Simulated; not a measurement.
Program: an electronic-structure code.

input.yaml

```yaml
crystal:
  periodic: [false, false, false]
  atoms:
    - { symbol: Mo, position_ang: [-0.434033, -0.383923, -0.207156] }
    - { symbol: Cl, position_ang: [-0.625596, -0.21025, 2.026458] }
    - { symbol: F, position_ang: [1.356955, -0.278524, -0.117456] }
    - { symbol: F, position_ang: [-0.550004, 1.391356, -0.419302] }
    - { symbol: F, position_ang: [-2.214889, -0.521137, -0.397642] }
    - { symbol: F, position_ang: [-0.322478, -2.175077, -0.101128] }
    - { symbol: F, position_ang: [-0.281685, -0.537241, -1.999836] }
    - { symbol: S, position_ang: [2.5637, 2.714093, 1.941345] }
    - { symbol: H, position_ang: [3.416638, 1.793269, 1.487119] }
    - { symbol: H, position_ang: [2.611693, 2.275335, 3.201298] }
basis:
  gaussian: { orbitals: def2-SVP }
hamiltonian:
  xc: hf
neb:
  order_check: false
  images: 5
  f_tol: 0.03
  max_iterations: 8
  final_atoms:
    - { symbol: Mo, position_ang: [-0.37324595, 0.01228647, -0.18829034] }
    - { symbol: Cl, position_ang: [0.6464847, 0.92742594, 3.3857284] }
    - { symbol: F, position_ang: [2.92689627, 1.01058095, -1.0174569] }
    - { symbol: F, position_ang: [-0.84741647, 1.60065492, 0.58923846] }
    - { symbol: F, position_ang: [-2.18745197, -0.40606441, -0.36457406] }
    - { symbol: F, position_ang: [0.3509167, -1.50859949, 0.5784667] }
    - { symbol: F, position_ang: [0.31768106, -0.35559277, -1.85184363] }
    - { symbol: S, position_ang: [2.17310599, 1.0429741, 0.38784711] }
    - { symbol: H, position_ang: [2.68082911, -0.09599707, 0.86955376] }
    - { symbol: H, position_ang: [5.83250156, 7.84023237, 9.02503052] }
  initial_path: idpp
```

Command:

```bash
$ dft run input.yaml --threads 4 --pin off --max-ram 5120MiB --backend cpu --events-out ev --progress --plain --runs-dir out
```

Task: What happens when this is run, and what is wrong with the input?

Result: One atom of the last end point was typed 6 Å (or 6 cell lengths) along each axis away from where it belongs. The program accepted the input, but its numbers aren't properties of this system. The calculation hadn't finished when its time ran out.

```
NEB end point (image 0): max|allowed force component| = 1.378e-2 eV/Å (the criterion of neb.relax_end_points is 1.000e-2)
WARN: NEB end point (image 6): max|allowed force component| = 6.193e-1 eV/Å (the criterion of neb.relax_end_points is 1.000e-2). That is over neb.f_tol: it is no minimum, so the barrier can be far off. Relax it first
NEB iter   1: max|band force component| = 4.719e0 eV/Å  barrier→ = 13.4785 eV  barrier← = 4.0339 eV  Δτ_max = 0.2000 Å  (3522 SCF iters)
Error: SIGTERM received: run cancelled behind 2384 evaluations of the mean field
```

Timing: the run behind this (10 atoms in its input) was stopped at its time limit after 90 s of wall time on 4 threads of Arm Neoverse V2, with a peak memory of 0.56 GiB. The host was shared with other jobs. The program was a development build.
